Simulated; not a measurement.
Isolated molecules relaxed with PBE0-D4/def2-TZVP; ΔE leaves out vibrations. CCSD(T)/CBS is the MP2 limit (def2-TZVPP, def2-QZVPP) plus CCSD(T) − MP2 in def2-TZVPP, frozen cores. Functionals use def2-TZVPP. B3LYP here is the variant with VWN-RPA as its local correlation; programs differ in this. Each species was taken in one conformer, which may not be the lowest.

`[CH3][Al]([Cl])[BH]O` + `C=C(N)S` → `C=C(N)SBO` + `[CH3][AlH][Cl]`  (cleavage of the B–Al bond)

| level | ΔE (kJ/mol) |
| --- | --- |
| B3LYP-D4 | -129.6 |
| r2SCAN | -135.3 |
| HF/def2-TZVPP | -120.0 |
| MP2/CBS(def2) | -139.7 |

Task: What does CCSD(T)/CBS give? (Estimate.)

Result: the program gave: -130.3 kJ/mol. The listed levels differ from it by 0.7, -5.0, 10.3, -9.4 kJ/mol.

Largest T1 diagnostic among the species: 0.013.

The D4 term adds −6.7 kJ/mol with B3LYP and −3.4 kJ/mol with PBE0; it sums over pairs of atoms, weighted by their polarisabilities, and B3LYP, whose exchange is more repulsive, gets the larger term. In def2-TZVPP, CCSD(T) changes the Hartree–Fock value by −11.3 kJ/mol (the triples alone add −4.1 kJ/mol) and MP2 changes it by −20.6 kJ/mol.

CCSD(T)/CBS has its own doubt, a few kJ/mol and more with outer-core shells, so smaller differences from it don't rank the levels.

Wall times of runs on species here (7 to 12 atoms): PBE0-D4/def2-TZVPP single point (4 runs), 2.3 to 3.9 s each on 2 to 4 threads; PBE0-D4/def2-TZVP vibrational analysis (2 runs), 58 s to 2 min each on 2 threads. The processor was Arm Neoverse V1 (where recorded). Some hosts were shared, so the times are rough. The program was a development build.
